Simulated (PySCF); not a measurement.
These are PBE-D3(BJ)/def2-TZVP // PBE0-D3(BJ)/def2-TZVP (PySCF 2.14.0) values and carry that method's errors. Gas-phase values, no solvent. 

Reference species (SMILES): `[SiH3][Si](=[SiH2])C` (neutral, multiplicity 1).

```json
{
  "LUMO": "-2.29 eV",
  "dipole_moment": "1.31 D",
  "HOMO–LUMO gap": "2.63 eV",
  "HOMO": "-4.92 eV"
}
```

After one change: the LUMO falls by 0.46 eV; the dipole moment rises by 0.55 D; the HOMO–LUMO gap increases by 0.77 eV; the HOMO decreases by 1.23 eV.

Task: Name the change that produced these shifts. The new species is one of these.
A. `C/[SiH]=[SiH]\[SiH3]`
B. `C/[SiH]=[SiH]/[SiH3]`
C. `C1[SiH2][SiH2][SiH2]1`
D. `[SiH2]=C([SiH3])[SiH3]`

Result: D, `[SiH2]=C([SiH3])[SiH3]`
